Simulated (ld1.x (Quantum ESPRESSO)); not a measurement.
**LDA (PZ) ultrasoft dataset for Cd, fully relativistic all-electron reference.**

ld1.x (Quantum ESPRESSO) 7.5 was run on this input:

```
&input
   title='Cd', zed=48., rel=2, dft='PZ', iswitch=3,
   config='[Kr] 4d9 5s0 5p0', rel_dist='average',
   nld=5, rlderiv=1.70, eminld=-10.0, emaxld=5.0, deld=0.04
 /
 &inputp
   pseudotype=3, tm=.true., lloc=-1, rcloc=0.90,
   nlcc=.true., new_core_ps=.true.,
   which_augfun='PSQ', rmatch_augfun_nc=.true.,
   file_pseudopw='Cd.UPF', file_wfcaegen='ae.wfc', file_wfcncgen='nc.wfc', file_beta='beta', file_chi='chi', file_wfcusgen='us.wfc'
 /
6
5S  1  0   0.00   0.00  1.20  1.55  0.0
5S  1  0   0.00  -0.30  1.20  1.55  0.0
4P  2  1   6.00   0.00  0.35  0.45  0.0
5P  3  1   0.00   0.00  0.35  0.45  0.0
4D  3  2   9.00   0.00  0.30  0.35  0.0
4D  3  2   0.00  -3.05  0.30  0.35  0.0
 &test
   configts(1)='4p6 4d9 5s0 5p0'
 /
```

Command:

```bash
ld1.x < Cd.in > Cd.out
```

Output (shortened: banner, matrices, multipoles, cross overlaps and the repeated all-electron block are left out):

```
[... start of the log left out ...]
       r > 0.59 : true rho core
      Core charge pseudized with two Bessel functions
      Integrated core pseudo-charge :  17.26

     Fully relativistic calculation: |psi|^2

     Wfc 5S LC norm =  0.99991323 SC norm =  0.00007987 missing  0.00000690

     Wfc 4P LC norm =  0.99957207 SC norm =  0.00042752 missing  0.00000041

     Wfc 4P LC norm =  0.99959460 SC norm =  0.00040378 missing  0.00000162

     Wfc 5P LC norm =  0.99993225 SC norm =  0.00006568 missing  0.00000208

     Wfc 5P LC norm =  0.99993479 SC norm =  0.00005453 missing  0.00001068

     Wfc 4D LC norm =  0.99973162 SC norm =  0.00026819 missing  0.00000019

     Wfc 4D LC norm =  0.99973720 SC norm =  0.00025502 missing  0.00000778
      Wfc-us  5S rcutus= 1.535  Estimated cut-off energy=    49.00 Ry
      Wfc-us  5S rcutus= 1.535  Estimated cut-off energy=    17.53 Ry
      Wfc-us  4P rcutus= 0.451  Estimated cut-off energy=   664.99 Ry
      Wfc-us  4P rcutus= 0.451  Estimated cut-off energy=   631.08 Ry
      Wfc-us  5P rcutus= 0.451  Estimated cut-off energy=   694.61 Ry
      Wfc-us  5P rcutus= 0.451  Estimated cut-off energy=   664.36 Ry
      Wfc-us  4D rcutus= 0.351  Estimated cut-off energy=  1061.56 Ry
      Wfc-us  4D rcutus= 0.351  Estimated cut-off energy=  1053.18 Ry
      Wfc-us  4D rcutus= 0.351  Estimated cut-off energy=  1064.39 Ry
      l=   2 integral=    0.000002113 r(ikk)     0.966860542

 %%%%%%%%%%%%%%%%%%%%%%%%%%%%%%%%%%%%%%%%%%%%%%%%%%%%%%%%%%%%%%%%%%%%%%%%%%%%%%
     Error in routine compute_chi (1):
     chi too large beyond r_c
 %%%%%%%%%%%%%%%%%%%%%%%%%%%%%%%%%%%%%%%%%%%%%%%%%%%%%%%%%%%%%%%%%%%%%%%%%%%%%%

     stopping ...
```

The run stopped because the function χ = (ε − T − V_loc)φ does not vanish beyond the cutoff radius.

The run took about 0.7 s on one core of a shared server CPU.
